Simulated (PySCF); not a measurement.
Compound: C5H13PS2.
SMILES with atom numbers: `[CH3:1][CH2:2][CH2:3][P@H:4](=[S:5])[CH2:6][S:7][CH3:8]` (hydrogens: H9, H10, H11 on C1; H12, H13 on C2; H14, H15 on C3; H16 on P4; H17, H18 on C6; H19, H20, H21 on C8)

Computed with PySCF at PBE0/pcSseg-1, non-relativistic, on one gas-phase PBE0-D3(BJ)/def2-SVP geometry that isn't relaxed in the solvent. The solvent is an IEF-PCM continuum (Bondi radii, 1.10 Å for H, scaled by 1.2). Only the electrostatic response of the medium enters.

Gas phase at PBE0/pcSseg-1: HOMO -6.42 eV, LUMO 0.34 eV, dipole 3.77 D.

What does the continuum do to the energy, the frontier levels and the dipole at PBE0/pcSseg-1 in dichloromethane?

| solvent | ε | E(solvent) − E(gas) (kcal/mol) | polarisation term (kcal/mol) | distortion of the solute (kcal/mol) | HOMO (eV) | LUMO (eV) | dipole (D) |
| --- | --- | --- | --- | --- | --- | --- | --- |
| dichloromethane | 8.93 | -8.27 | -10.05 | 1.78 | -6.54 | 0.57 | 5.25 |

The first energy column is the sum of the next two and covers electrostatics alone.

Which radius a makes the point-dipole formula ΔE = −[(ε − 1)/(2ε + 1)]·μ²/a³ give the value in dichloromethane, with the gas-phase dipole?

μ = 1.482 au and |ΔE| = 0.01318 Eh give a = 2.18 Å; the farthest nucleus lies 4.19 Å from the centroid of the nuclei, so such a sphere wouldn't even hold the nuclei. The formula assumes a rigid point dipole at the centre of a sphere.

Which Mulliken charges (PBE0/pcSseg-1) respond most in dichloromethane (means over atoms taken as equivalent)?

```csv
atoms,environment,gas (e),solvent (e),change
S5,sulfur bonded to P,-0.392,-0.524,-0.132
P4,"phosphorus bonded to 2 C, S and H",+0.388,+0.439,+0.051
H16,P–H hydrogen,+0.071,+0.110,+0.039
S7,sulfide sulfur,-0.025,-0.063,-0.038
H17,methylene hydrogen,+0.201,+0.216,+0.015
H14,methylene hydrogen,+0.164,+0.178,+0.014
H13,methylene hydrogen,+0.146,+0.133,-0.013
H18,methylene hydrogen,+0.196,+0.208,+0.012
```

How do the nuclear quadrupole coupling constants eQVzz/h respond in dichloromethane?

```tsv
nucleus	Q (barn)	gas (MHz)	solvent (MHz)	η gas	η solvent
33S at S5	-0.06781	-37.14	-36.02	0.05	0.04
33S at S7	-0.06781	49.50	48.39	0.62	0.64
```

The run took 50 s of wall time on one thread, Arm Neoverse V2 (aarch64), shared host with 192 logical CPUs at a one-minute load of 235, and the process peaked at 1.3 GiB of memory. This is the whole shielding run at PBE0/pcSseg-1 in dichloromethane, SCF included.

Shape of the structure used: `[CH3:1][CH2:2][CH2:3][P@H:4](=[S:5])[CH2:6][S:7][CH3:8]`: C1–C2–C3–P4 -61°, C2–C3–P4–S5 -49°, C3–P4–C6–S7 -60°, P4–C6–S7–C8 -82°.
